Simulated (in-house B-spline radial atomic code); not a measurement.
**Response and correlation of Fl⁷⁸⁺**

Closed shell [Ar] 3d10 4s2 4p6. Computed with an all-electron radial atomic-structure program (B-spline basis): Dirac-Hartree-Fock, relativistic RPA (time-dependent Dirac-Hartree-Fock) for the response and second-order many-body perturbation theory for correlation, no-pair Dirac-Coulomb Hamiltonian, finite nucleus.

The configuration is carried over from the isoelectronic series.

Command:
```bash
python run_mb.py task.json out
```
Settings (nuclear radius in fm, box in bohr, cutoff in hartree):
```
basis_form          2
Z                   114
core_configuration  [Ar] 3d10 4s2 4p6
rms_radius          6.10357
mass_number         290
speed_of_light      137.036
box_radius          1.365
lmax                7
intervals           53
virtual_cutoff      324900.0
```

Time taken, with all properties: 7.2 s on 1 thread of Intel(R) Xeon(R) Platinum 8259CL CPU @ 2.50GHz, on a shared host.

```csv
"multipole (bohr³, bohr⁵, bohr⁷)",uncoupled,coupled RPA
dipole,0.0055745,0.0052711
quadrupole,0.00015488,?
octupole,1.5115e-05,1.7327e-05
```

**Question.** What is the coupled quadrupole polarisability?

**Answer.** 0.0001594 atomic units, +3 % against the uncoupled value.

**Question.** Which subshells carry the dipole polarisability?

**Answer.** 4p3/2 85.6 %, 4p1/2 11.3 %, 3d5/2 1.5 %.

**Question.** What does the dipole shielding factor come to?

**Answer.** The dipole shielding factor is 0.317, against the exact N/Z = 36/114 = 0.316 of the non-relativistic theorem.

Dipole polarisability at imaginary frequency:

```tsv
u (Eh)	α(iu) (bohr³)
0	0.005271
35.1	0.001946
105	0.0006356
211	0.0002835
351	0.0001434
702	4.797e-05
1400	1.412e-05
3510	2.499e-06
```

**Question.** What dispersion coefficients follow for two such ions (the dispersion part alone)?

**Answer.** C6 = (3/π)∫α(iu)²du = 0.0005652 hartree·bohr⁶ and C8 = 0.0001219 hartree·bohr⁸.

Lowest J = 1 odd-parity excitations:

```
energy (eV)  oscillator strength  leading channel  weight
     314.68               0.0443     4p3/2 → d3/2   0.991
      536.2                  1.4     4p3/2 → d5/2   0.989
     1391.6                  1.9     4p1/2 → d3/2   0.999
     2007.6                 1.05     4p3/2 → s1/2     1.0
     2755.4                0.117     4p3/2 → d3/2   0.997
     2843.7                 1.01     4p3/2 → d5/2   0.998
     3056.8                0.117     4p1/2 → s1/2   0.999
     3414.7                0.257     4s1/2 → p1/2   0.998
```

Second-order correlation energy by the highest angular momentum of the excited pair (hartree): s -0.06202, p -0.3391, d -0.8172, f -0.8495, g -0.2639, h -0.109, i -0.04859, k -0.02425.

**Question.** What is the second-order correlation energy at the partial-wave limit?

**Answer.** The listed waves sum to -2.5135 hartree; extrapolating the increments as (l + 1/2)⁻⁴ gives -2.5631 hartree, -1.94 eV per electron.
